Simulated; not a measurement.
A geometry optimisation was started from the structure below. SiCl2(OH)2, start shape: square planar, trans Cl/O, Cl/O.

```xyz
7

Si    -0.2592    -0.2592     0.0000
O      1.5035    -0.2592     0.0000
H      1.9135    -0.2592     0.8791
O     -0.2592     1.5035     0.0000
H     -0.2592     1.9135    -0.8791
Cl    -2.3804    -0.2592     0.0000
Cl    -0.2592    -2.3804     0.0000
```
Charge 0, spin multiplicity 1.

Calculation: B3LYP (VWN5)-D3(BJ)/def2-TZVP, restricted.

After 28 energy evaluations the energy has fallen by 341.0 kJ/mol and the intended bonds are there, in a shape that is tetrahedral. The end point (C2): minimum.

Final geometry:
```xyz
7

Si    -0.0767    -0.0767     0.0000
O      1.3233    -0.0958     0.8127
H      1.4070    -0.6736     1.5755
O     -0.0958     1.3233    -0.8127
H     -0.6736     1.4070    -1.5755
Cl    -1.6544    -0.2301     1.3057
Cl    -0.2301    -1.6544    -1.3057
```

Bonds are judged by distance (1.2 times the sum of covalent radii, 1.32 for bridging hydrogen, 1.5 where pieces are held stiffly; atoms across a flat four-ring of two O, N, S or halogen bridges, and doubly bridged s-block atoms, are not joined).
